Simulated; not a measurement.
Reactions of CH7NO2Si, SMILES `CO[SiH](N)O`.

Computed with an electronic-structure code on PBE0-D4/def2-TZVP structures; ΔE is electronic, products minus reactants. CCSD(T)/CBS adds triple-zeta CCSD(T) − MP2 to the extrapolated MP2 energy (def2 sets, frozen cores). This one scheme is used for every species, atoms too. Open shells (•) are unrestricted, without spin–orbit coupling. Spin–orbit coupling would lower the free atoms: a little for C, O, Si. One conformer a species, not always the lowest.

```tsv
reaction	MP2/CBS(def2) (kJ/mol)	CCSD(T)/CBS(def2) (kJ/mol)
`CO[SiH](N)O` → `CO[Si]N` + H₂O	252	240
`CO[SiH](N)O` → `NC(O)O[SiH3]`	271	260
`CO[SiH](N)O` + `O[SiH2]O` → `CO[SiH](O)O[SiH2]O` + NH₃	-71	-73
`CO[SiH](N)O` + `N[SiH2]S[SiH](N)F` → `N[Si@H](F)S[Si@@H](N)O` + `CO[SiH2]N`	-2	0
`CO[SiH](N)O` + H₂O → `N[SiH](O)O` + CH₃OH	3	3
`CO[SiH](N)O` + H₂O → `CO[SiH](O)O` + NH₃	-47	-48
`CO[SiH](N)O` → C• + 7 H• + N• + 2 O• + Si•	4650	4570
`CO[SiH](N)O` + `N[SiH](F)S` → `N[Si@H](F)S[Si@@H](N)O` + CH₃OH	30	35
`CO[SiH](N)O` + `N[SiH2]S` → `N[SiH2]S[SiH](N)O` + CH₃OH	20	25
`CO[SiH](N)O` → `OC(O)N[SiH3]`	315	305
```

Largest T1 diagnostic: 0.013, for `CO[Si]N`.

Wall times of runs on species here: PBE0-D4/def2-TZVP vibrational analysis (10 runs), 0.8 s to 2.9 min each. They ran on 2 to 4 threads of various AMD EPYC and Arm Neoverse processors (where recorded). Some shared hosts; development build.
